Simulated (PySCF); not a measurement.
Electric field gradients and quadrupole coupling constants

C2H14NPSi4.
Structure used (GFN2-xTB), in Å, numbered top down from 1:
```xyz
22
C2H14NPSi4 angstrom
C      2.6904    0.6142    1.1760
N      2.2851    0.3386   -0.1780
Si     0.6483    0.0155   -0.6234
P      0.8372   -0.5073   -2.8074
C     -0.1096   -1.5538    0.2258
Si    -2.0203   -1.6222    0.3315
Si    -2.6447    0.5798    0.7585
Si    -0.7912    1.7739   -0.0220
H      2.9008   -0.2984    1.7453
H      3.5845    1.2401    1.1848
H      1.8873    1.1498    1.6779
H      3.0285   -0.0775   -0.7200
H      0.7178    0.7958   -3.2470
H     -0.5178   -0.7333   -2.9436
H      0.2862   -1.5994    1.2425
H      0.2555   -2.4505   -0.2765
H     -2.5263   -2.1288   -0.9530
H     -2.3817   -2.6396    1.3280
H     -2.9308    0.8219    2.1804
H     -3.9061    0.9533    0.1040
H     -1.1061    2.6608   -1.1521
H     -0.1976    2.6865    0.9674
```

Field gradients from the PBE0/pcSseg-1 density (PySCF, non-relativistic), principal values in atomic units, ordered |Vxx| ≤ |Vyy| ≤ |Vzz|:

| atom | Vxx | Vyy | Vzz |
| --- | --- | --- | --- |
| N2 | 0.3652 | 0.6977 | -1.0629 |

Problem. Find the asymmetry η = (Vxx − Vyy)/Vzz and the couplings χ = eQV/h (234.96 MHz × Q in barn × V in au), with Q(14N) = 0.02044 b.

Solution. 
```csv
atom,environment,nucleus,η,χzz (MHz),χxx (MHz),χyy (MHz)
N2,silicon-bound nitrogen,14N,0.31,-5.10,1.75,3.35
```

The tensor is traceless: Vxx + Vyy + Vzz = 0.

Problem. What is Vzz at N2 in SI units (1 au = 9.71736 × 10²¹ V/m²)?

Solution. -1.0629 au = -10.329 × 10²¹ V/m².

Problem. What couplings would deuterons (Q(2H) = 0.00286 b) have in place of the hydrogens, at this geometry?

Solution. 
```csv
atom,bonded to,bond length (Å),Vzz (au),η,χzz (kHz)
H9,C1,1.096,0.2953,0.04,198
H10,C1,1.091,0.3043,0.05,204
H11,C1,1.088,0.3079,0.08,207
H12,N2,1.010,0.4165,0.19,280
H13,P4,1.380,0.2187,0.06,147
H14,P4,1.381,0.2186,0.07,147
H15,C5,1.092,0.3200,0.02,215
H16,C5,1.091,0.3214,0.01,216
H17,Si6,1.471,0.1607,0.02,108
H18,Si6,1.469,0.1614,0.01,108
H19,Si7,1.470,0.1632,0.01,110
H20,Si7,1.469,0.1637,0.00,110
H21,Si8,1.471,0.1631,0.01,110
H22,Si8,1.471,0.1632,0.01,110
```

One conformer (not necessarily the lowest) at the GFN2-xTB geometry, without solvent, vibrations or thermal averaging. GFN2-xTB bond lengths can be off by several hundredths of an ångström, more for odd bonds, and the gradients follow them. The small basis limits the accuracy of the gradients.

Run time: the PBE0/pcSseg-1 NMR shielding run behind this (22 atoms in its input) needed 70 s of wall time on one thread of Arm Neoverse V1, with a peak memory of 1.1 GiB. The host was shared, so the time is rough.
